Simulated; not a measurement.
# Molecular dynamics of ClGe$_{3}$H$_{9}$

Input file:

```yaml
crystal:
  periodic: [false, false, false]
  atoms:
    - { symbol: Ge, position_ang: [0.121161, -0.259656, -0.198623] }
    - { symbol: H, position_ang: [-0.121872, 0.095037, 1.677177] }
    - { symbol: Ge, position_ang: [2.450745, 0.068463, -0.858113] }
    - { symbol: H, position_ang: [2.980471, -1.265913, -1.425553] }
    - { symbol: H, position_ang: [2.533443, 1.192092, -1.934138] }
    - { symbol: H, position_ang: [3.239668, 0.503284, 0.397928] }
    - { symbol: H, position_ang: [-0.67187, 1.110678, -0.175023] }
    - { symbol: Ge, position_ang: [-1.337945, -2.100202, -0.869229] }
    - { symbol: H, position_ang: [-2.088816, -2.592224, 0.388117] }
    - { symbol: H, position_ang: [-2.36712, -1.595744, -1.923378] }
    - { symbol: H, position_ang: [-0.449392, -3.211205, -1.468603] }
    - { symbol: Cl, position_ang: [1.248852, -2.227249, 1.322424] }
    - { symbol: H, position_ang: [0.317972, -0.655359, 1.760217] }
basis:
  gaussian: { orbitals: def2-SVP }
hamiltonian:
  xc: pbe
md:
  timestep: 0.5
  n_steps: 200
  ensemble: nve
  temperature: 300.0
  initial_velocities: maxwell_boltzmann
  seed: 4328
```

Run as:

```bash
$ dft run input.yaml --threads 4 --pin off --max-ram 5120MiB --backend cpu --events-out ev --progress --plain --runs-dir out
```

It starts at the highest image of a converged band. Of that band: Neighbouring images differ by up to 1.3 eV, so the band resolves the path poorly. A vibrational analysis at the climbing image gives one clearly imaginary mode, 769i cm⁻¹: a first-order saddle point.

Output, in part (one step line in 3, the closing report, with atoms numbered from 0):

```
md step     0: t =     0.00 fs  T =   300.0 K  F+E_penalty+E_count = -182166.07452089 eV  E_kin = 0.426558 eV  conserved = -182165.64796289 eV  (25 SCF iters)
md step     3: t =     1.50 fs  T =   243.2 K  F+E_penalty+E_count = -182165.99272832 eV  E_kin = 0.345763 eV  conserved = -182165.64696501 eV  (29 SCF iters)
md step     6: t =     3.00 fs  T =   153.7 K  F+E_penalty+E_count = -182165.86422185 eV  E_kin = 0.218587 eV  conserved = -182165.64563449 eV  (29 SCF iters)
md step     9: t =     4.50 fs  T =   148.7 K  F+E_penalty+E_count = -182165.85712190 eV  E_kin = 0.211372 eV  conserved = -182165.64574975 eV  (30 SCF iters)
md step    12: t =     6.00 fs  T =   219.2 K  F+E_penalty+E_count = -182165.95870695 eV  E_kin = 0.311696 eV  conserved = -182165.64701120 eV  (30 SCF iters)
md step    15: t =     7.50 fs  T =   255.2 K  F+E_penalty+E_count = -182166.01040126 eV  E_kin = 0.362884 eV  conserved = -182165.64751726 eV  (29 SCF iters)
md step    18: t =     9.00 fs  T =   207.4 K  F+E_penalty+E_count = -182165.94161111 eV  E_kin = 0.294868 eV  conserved = -182165.64674271 eV  (29 SCF iters)
md step    21: t =    10.50 fs  T =   142.7 K  F+E_penalty+E_count = -182165.84866459 eV  E_kin = 0.202928 eV  conserved = -182165.64573668 eV  (29 SCF iters)
md step    24: t =    12.00 fs  T =   150.8 K  F+E_penalty+E_count = -182165.86012775 eV  E_kin = 0.214447 eV  conserved = -182165.64568116 eV  (29 SCF iters)
md step    27: t =    13.50 fs  T =   241.9 K  F+E_penalty+E_count = -182165.99005939 eV  E_kin = 0.343911 eV  conserved = -182165.64614815 eV  (29 SCF iters)
md step    30: t =    15.00 fs  T =   367.6 K  F+E_penalty+E_count = -182166.16956318 eV  E_kin = 0.522646 eV  conserved = -182165.64691688 eV  (27 SCF iters)
md step    33: t =    16.50 fs  T =   452.0 K  F+E_penalty+E_count = -182166.29081074 eV  E_kin = 0.642715 eV  conserved = -182165.64809580 eV  (27 SCF iters)
md step    36: t =    18.00 fs  T =   411.5 K  F+E_penalty+E_count = -182166.23335356 eV  E_kin = 0.585162 eV  conserved = -182165.64819141 eV  (27 SCF iters)
md step    39: t =    19.50 fs  T =   310.9 K  F+E_penalty+E_count = -182166.08669757 eV  E_kin = 0.442021 eV  conserved = -182165.64467703 eV  (26 SCF iters)
md step    42: t =    21.00 fs  T =   419.1 K  F+E_penalty+E_count = -182166.24273729 eV  E_kin = 0.595901 eV  conserved = -182165.64683662 eV  (26 SCF iters)
md step    45: t =    22.50 fs  T =   581.8 K  F+E_penalty+E_count = -182166.47666043 eV  E_kin = 0.827239 eV  conserved = -182165.64942094 eV  (27 SCF iters)
md step    48: t =    24.00 fs  T =   558.9 K  F+E_penalty+E_count = -182166.44239224 eV  E_kin = 0.794640 eV  conserved = -182165.64775210 eV  (27 SCF iters)
md step    51: t =    25.50 fs  T =   454.5 K  F+E_penalty+E_count = -182166.29242080 eV  E_kin = 0.646179 eV  conserved = -182165.64624133 eV  (28 SCF iters)
md step    54: t =    27.00 fs  T =   410.9 K  F+E_penalty+E_count = -182166.22995247 eV  E_kin = 0.584284 eV  conserved = -182165.64566870 eV  (28 SCF iters)
md step    57: t =    28.50 fs  T =   483.7 K  F+E_penalty+E_count = -182166.33401323 eV  E_kin = 0.687701 eV  conserved = -182165.64631180 eV  (27 SCF iters)
md step    60: t =    30.00 fs  T =   603.1 K  F+E_penalty+E_count = -182166.50633799 eV  E_kin = 0.857525 eV  conserved = -182165.64881322 eV  (24 SCF iters)
md step    63: t =    31.50 fs  T =   583.8 K  F+E_penalty+E_count = -182166.47836570 eV  E_kin = 0.830089 eV  conserved = -182165.64827653 eV  (25 SCF iters)
md step    66: t =    33.00 fs  T =   536.8 K  F+E_penalty+E_count = -182166.40815529 eV  E_kin = 0.763278 eV  conserved = -182165.64487692 eV  (25 SCF iters)
md step    69: t =    34.50 fs  T =   669.8 K  F+E_penalty+E_count = -182166.60185405 eV  E_kin = 0.952377 eV  conserved = -182165.64947683 eV  (25 SCF iters)
md step    72: t =    36.00 fs  T =   681.6 K  F+E_penalty+E_count = -182166.61720917 eV  E_kin = 0.969147 eV  conserved = -182165.64806213 eV  (24 SCF iters)
md step    75: t =    37.50 fs  T =   610.0 K  F+E_penalty+E_count = -182166.51363783 eV  E_kin = 0.867296 eV  conserved = -182165.64634194 eV  (25 SCF iters)
md step    78: t =    39.00 fs  T =   609.6 K  F+E_penalty+E_count = -182166.51276544 eV  E_kin = 0.866735 eV  conserved = -182165.64603072 eV  (25 SCF iters)
md step    81: t =    40.50 fs  T =   711.0 K  F+E_penalty+E_count = -182166.65798374 eV  E_kin = 1.011000 eV  conserved = -182165.64698356 eV  (24 SCF iters)
md step    84: t =    42.00 fs  T =   811.0 K  F+E_penalty+E_count = -182166.80258184 eV  E_kin = 1.153074 eV  conserved = -182165.64950824 eV  (25 SCF iters)
md step    87: t =    43.50 fs  T =   727.2 K  F+E_penalty+E_count = -182166.68162171 eV  E_kin = 1.033942 eV  conserved = -182165.64767948 eV  (24 SCF iters)
md step    90: t =    45.00 fs  T =   661.5 K  F+E_penalty+E_count = -182166.58487337 eV  E_kin = 0.940508 eV  conserved = -182165.64436491 eV  (24 SCF iters)
md step    93: t =    46.50 fs  T =   818.9 K  F+E_penalty+E_count = -182166.81388510 eV  E_kin = 1.164404 eV  conserved = -182165.64948081 eV  (24 SCF iters)
md step    96: t =    48.00 fs  T =   842.1 K  F+E_penalty+E_count = -182166.84572267 eV  E_kin = 1.197317 eV  conserved = -182165.64840537 eV  (25 SCF iters)
md step    99: t =    49.50 fs  T =   743.0 K  F+E_penalty+E_count = -182166.70278197 eV  E_kin = 1.056383 eV  conserved = -182165.64639923 eV  (25 SCF iters)
md step   102: t =    51.00 fs  T =   705.6 K  F+E_penalty+E_count = -182166.64873667 eV  E_kin = 1.003250 eV  conserved = -182165.64548639 eV  (24 SCF iters)
md step   105: t =    52.50 fs  T =   814.8 K  F+E_penalty+E_count = -182166.80522070 eV  E_kin = 1.158532 eV  conserved = -182165.64668860 eV  (24 SCF iters)
md step   108: t =    54.00 fs  T =   951.7 K  F+E_penalty+E_count = -182167.00310756 eV  E_kin = 1.353206 eV  conserved = -182165.64990131 eV  (24 SCF iters)
md step   111: t =    55.50 fs  T =   887.9 K  F+E_penalty+E_count = -182166.91010279 eV  E_kin = 1.262432 eV  conserved = -182165.64767061 eV  (24 SCF iters)
md step   114: t =    57.00 fs  T =   840.4 K  F+E_penalty+E_count = -182166.83999351 eV  E_kin = 1.194997 eV  conserved = -182165.64499688 eV  (25 SCF iters)
md step   117: t =    58.50 fs  T =   974.4 K  F+E_penalty+E_count = -182167.03525063 eV  E_kin = 1.385450 eV  conserved = -182165.64980107 eV  (24 SCF iters)
md step   120: t =    60.00 fs  T =   948.4 K  F+E_penalty+E_count = -182166.99630452 eV  E_kin = 1.348425 eV  conserved = -182165.64787912 eV  (25 SCF iters)
md step   123: t =    61.50 fs  T =   845.0 K  F+E_penalty+E_count = -182166.84730569 eV  E_kin = 1.201472 eV  conserved = -182165.64583345 eV  (24 SCF iters)
md step   126: t =    63.00 fs  T =   846.0 K  F+E_penalty+E_count = -182166.84874221 eV  E_kin = 1.202940 eV  conserved = -182165.64580270 eV  (24 SCF iters)
md step   129: t =    64.50 fs  T =   957.7 K  F+E_penalty+E_count = -182167.00929307 eV  E_kin = 1.361773 eV  conserved = -182165.64752006 eV  (25 SCF iters)
md step   132: t =    66.00 fs  T =  1020.6 K  F+E_penalty+E_count = -182167.10102872 eV  E_kin = 1.451126 eV  conserved = -182165.64990250 eV  (24 SCF iters)
md step   135: t =    67.50 fs  T =   888.6 K  F+E_penalty+E_count = -182166.90985860 eV  E_kin = 1.263445 eV  conserved = -182165.64641407 eV  (25 SCF iters)
md step   138: t =    69.00 fs  T =   873.3 K  F+E_penalty+E_count = -182166.88694706 eV  E_kin = 1.241708 eV  conserved = -182165.64523926 eV  (25 SCF iters)
md step   141: t =    70.50 fs  T =  1039.9 K  F+E_penalty+E_count = -182167.12897875 eV  E_kin = 1.478562 eV  conserved = -182165.65041689 eV  (25 SCF iters)
md step   144: t =    72.00 fs  T =   994.2 K  F+E_penalty+E_count = -182167.06164743 eV  E_kin = 1.413598 eV  conserved = -182165.64804944 eV  (25 SCF iters)
md step   147: t =    73.50 fs  T =   854.9 K  F+E_penalty+E_count = -182166.86135441 eV  E_kin = 1.215560 eV  conserved = -182165.64579490 eV  (24 SCF iters)
md step   150: t =    75.00 fs  T =   824.9 K  F+E_penalty+E_count = -182166.81859549 eV  E_kin = 1.172893 eV  conserved = -182165.64570248 eV  (24 SCF iters)
md step   153: t =    76.50 fs  T =   918.1 K  F+E_penalty+E_count = -182166.95261906 eV  E_kin = 1.305355 eV  conserved = -182165.64726365 eV  (24 SCF iters)
md step   156: t =    78.00 fs  T =   983.7 K  F+E_penalty+E_count = -182167.04834517 eV  E_kin = 1.398674 eV  conserved = -182165.64967074 eV  (25 SCF iters)
md step   159: t =    79.50 fs  T =   876.5 K  F+E_penalty+E_count = -182166.89244015 eV  E_kin = 1.246245 eV  conserved = -182165.64619517 eV  (25 SCF iters)
md step   162: t =    81.00 fs  T =   880.7 K  F+E_penalty+E_count = -182166.89862278 eV  E_kin = 1.252252 eV  conserved = -182165.64637117 eV  (26 SCF iters)
md step   165: t =    82.50 fs  T =   982.4 K  F+E_penalty+E_count = -182167.04676343 eV  E_kin = 1.396809 eV  conserved = -182165.64995440 eV  (25 SCF iters)
md step   168: t =    84.00 fs  T =   896.4 K  F+E_penalty+E_count = -182166.92154160 eV  E_kin = 1.274539 eV  conserved = -182165.64700292 eV  (25 SCF iters)
md step   171: t =    85.50 fs  T =   806.0 K  F+E_penalty+E_count = -182166.79182934 eV  E_kin = 1.146080 eV  conserved = -182165.64574885 eV  (25 SCF iters)
md step   174: t =    87.00 fs  T =   836.6 K  F+E_penalty+E_count = -182166.83597976 eV  E_kin = 1.189545 eV  conserved = -182165.64643435 eV  (25 SCF iters)
md step   177: t =    88.50 fs  T =   931.2 K  F+E_penalty+E_count = -182166.97190466 eV  E_kin = 1.323972 eV  conserved = -182165.64793277 eV  (25 SCF iters)
md step   180: t =    90.00 fs  T =   942.2 K  F+E_penalty+E_count = -182166.98933727 eV  E_kin = 1.339617 eV  conserved = -182165.64971988 eV  (25 SCF iters)
md step   183: t =    91.50 fs  T =   792.7 K  F+E_penalty+E_count = -182166.77231590 eV  E_kin = 1.127049 eV  conserved = -182165.64526681 eV  (26 SCF iters)
md step   186: t =    93.00 fs  T =   822.5 K  F+E_penalty+E_count = -182166.81615041 eV  E_kin = 1.169500 eV  conserved = -182165.64665079 eV  (25 SCF iters)
md step   189: t =    94.50 fs  T =   945.5 K  F+E_penalty+E_count = -182166.99404013 eV  E_kin = 1.344424 eV  conserved = -182165.64961656 eV  (25 SCF iters)
md step   192: t =    96.00 fs  T =   888.1 K  F+E_penalty+E_count = -182166.91010398 eV  E_kin = 1.262790 eV  conserved = -182165.64731380 eV  (26 SCF iters)
md step   195: t =    97.50 fs  T =   793.7 K  F+E_penalty+E_count = -182166.77459843 eV  E_kin = 1.128485 eV  conserved = -182165.64611384 eV  (25 SCF iters)
md step   198: t =    99.00 fs  T =   787.2 K  F+E_penalty+E_count = -182166.76519390 eV  E_kin = 1.119256 eV  conserved = -182165.64593784 eV  (25 SCF iters)
md step   200: t =   100.00 fs  T =   844.2 K  F+E_penalty+E_count = -182166.84702943 eV  E_kin = 1.200334 eV  conserved = -182165.64669510 eV  (26 SCF iters)
Total energy: -182166.84707958 eV, -6694.5081530509 hartree
Atom 0 at    -0.147786     0.166790    -0.383408 Å, force    -0.020808     0.034455     0.880049 eV/Å
Atom 1 at    -0.231604     0.153901     1.243187 Å, force     0.108687    -0.123910    -0.828953 eV/Å
Atom 2 at     2.280051    -0.056364    -0.900104 Å, force    -0.902758     1.617314     0.271005 eV/Å
Atom 3 at     2.445045    -1.455458    -1.298763 Å, force     0.326393    -1.579684    -0.436424 eV/Å
Atom 4 at     2.789118     0.870226    -2.037858 Å, force    -0.001735     0.006245     0.079024 eV/Å
Atom 5 at     2.979693     0.234345     0.427883 Å, force     0.344049     0.066576     0.185529 eV/Å
Atom 6 at    -0.866444     1.552794    -0.662732 Å, force     0.191104    -0.478622    -0.285741 eV/Å
Atom 7 at    -1.205873    -2.018869    -0.965123 Å, force     0.298546     1.183084     0.684105 eV/Å
Atom 8 at    -2.566946    -2.026974    -0.299009 Å, force    -0.655961    -0.101287     0.103852 eV/Å
Atom 9 at    -1.251911    -2.423019    -2.404858 Å, force    -0.084043    -0.146509    -0.922960 eV/Å
Atom 10 at    -0.332221    -2.993668    -0.204764 Å, force     0.406636    -0.491980     0.281116 eV/Å
Atom 11 at     1.813088    -2.923977     1.973214 Å, force     1.408109    -0.783274     1.447100 eV/Å
Atom 12 at     2.725875    -3.421613     2.895816 Å, force    -1.418220     0.797593    -1.457703 eV/Å
Dipole moment:     0.247264    -0.199024     0.125020 e Å
```

All steps were run. The conserved energy stayed within 0.32 meV per atom of its start (net change 0.098 meV per atom), so the integration is sound. The kinetic energy rose, since the run started high on the potential surface and went downhill. It ends in pieces (ClH + Ge3H8), so much of that is their flight and rotation, not heat. A run of 0.1 ps of so small a system gives no equilibrium averages. The orbitals stay closed-shell, which can raise the energy where a bond breaks towards radicals; this wasn't checked here.

Between its relaxed ends the band would form Ge1–Cl12, H2–H13 and break Ge1–H2, Cl12–H13. These pairs go: Ge1–Cl12 2.73 → 4.35 Å, H2–H13 0.87 → 4.93 Å, Ge1–H2 1.92 → 1.63 Å, Cl12–H13 1.88 → 1.39 Å. In the last frame they stand as before the step (other bonds may differ from the relaxed reactants and products). It ends as ClH + Ge3H8. Pairs count as bonded within 1.25 times the sum of covalent radii (0.12 Å more for H–H).

Last frame:

```xyz
13
Properties=species:S:1:pos:R:3
Ge -0.148 0.167 -0.383
H -0.232 0.154 1.243
Ge 2.280 -0.056 -0.900
H 2.445 -1.456 -1.299
H 2.789 0.870 -2.038
H 2.980 0.234 0.428
H -0.866 1.553 -0.663
Ge -1.206 -2.019 -0.965
H -2.567 -2.027 -0.299
H -1.252 -2.423 -2.405
H -0.332 -2.994 -0.205
Cl 1.813 -2.924 1.973
H 2.726 -3.422 2.896
```

Run time: 6.9 min on 4 threads of Arm Neoverse V2, with other jobs on the host, peak memory 0.3 GiB.
